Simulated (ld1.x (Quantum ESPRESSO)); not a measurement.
Building the PAW potential for chromium (Cr) (Wu–Cohen, scalar-relativistic).

| Item | Value |
| --- | --- |
| Element | chromium |
| Generator | ld1.x (Quantum ESPRESSO) 7.5 |
| Type | PAW |
| Functional | Wu–Cohen |
| Relativity | scalar-relativistic |
| Frozen core | [Ar] |
| Valence charge | 6 |
| Reference configuration | 3d4 4s2 4p0 |
| Partial waves | 4s (bound): rcut 1.95, rcutus 2.75 bohr; 4s channel at 1.5 Ry: rcut 1.95, rcutus 2.75 bohr; 4p (bound, empty): rcut 2.10, rcutus 2.70 bohr; 4p channel at 0.2 Ry: rcut 2.10, rcutus 2.70 bohr; 3d (bound): rcut 1.15, rcutus 1.40 bohr; 3d channel at 4.35 Ry: rcut 1.15, rcutus 1.40 bohr; 4f channel at 0.3 Ry: rcut 2.65, rcutus 2.85 bohr; 4f channel at 0.7 Ry: rcut 2.65, rcutus 2.85 bohr |
| Local potential | all-electron potential smoothed inside 1.20 bohr (lloc = -1) |
| Core correction | a·sin(br)/r model core, default radius (ld1.x builds one for every PAW set, though the input has nlcc=.false.) |
| Augmentation charge | PSQ, radius 1.20 bohr |

All-electron outer shells of the reference configuration (Wu–Cohen, scalar-relativistic, ld1.x):

```tsv
shell	level (eV)	outermost node (bohr)	outermost maximum (bohr)
3s	-77.77	0.36	0.78
3p	-49.19	0.33	0.80
3d	-6.02	–	0.82
4s	-4.94	1.11	2.61
4p	-1.38	1.22	3.48
```

Calculated quality:

| Quantity | Value |
| --- | --- |
| Ghost test | ghost states, extra bound levels that the all-electron valence spectrum of the same l lacks: s at -283.1 eV, p at -2.12 eV (f not tested); a true bound ghost makes a file unfit for plane-wave use (spherical-Bessel basis up to 400 Ry, 20 bohr box) |
| Configuration tests | test run stopped at test 2 of 7 (negative rho) |
| Lowest eigenvalue of the overlap operator | -18.05 (f channel); it is negative, so in a basis up to 400 Ry S is not positive definite and the file is unfit for use |
| Density cutoff estimated by the generator | 352 Ry |

Note: ghost states, extra bound levels that the all-electron valence spectrum of the same l lacks: s at -283.1 eV, p at -2.12 eV (f not tested). A true bound ghost makes a file unfit for plane-wave use. Its overlap operator is not positive definite in a basis up to 400 Ry (lowest eigenvalue f -18.05), so the file is unfit for use: the generalised eigenproblem breaks down once the basis is large enough, and its test numbers describe a broken file.

Generation and tests took about 3.4 s on one core of a shared server CPU.
